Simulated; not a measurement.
Problem. Coherent X-ray form factor from a spherical all-electron density. Calculated with a radial shooting solver on a logarithmic mesh with Libxc functionals: Dirac Kohn-Sham, relativistic LDA (MacDonald-Vosko exchange, VWN5 correlation), spin-unpolarised, spherical densities, finite nucleus; Fermi nuclear charge, rms radius of each element as measured or else 0.836 A^(1/3) + 0.57 fm.

sin(theta)/lambda (1/angstrom),f0 (electrons)
0.05,66.809
0.1,66.244
0.15,65.323
0.2,64.076
0.25,62.543
0.3,60.770
0.4,56.703
0.5,52.267
0.6,47.797
0.8,39.605
1,32.923
1.25,26.554
1.5,21.920
2,16.376

The species is in the configuration that NIST lists as its ground one. Which atom or ion scatters so?

Solution. The francium ion Fr20+, [Kr] 4d10 4f14 5s2 5p5. Extrapolating in s^2 from the first two rows gives f0(0) = 67.0, near the electron count 67; among species with that count, the fall with angle is slower the higher Z, and the table is that of Z = 87; from so few rows the species is fixed only to a neighbour or two.

Run time: the run behind this needed 0.15 s of wall time on one thread (processor not recorded).
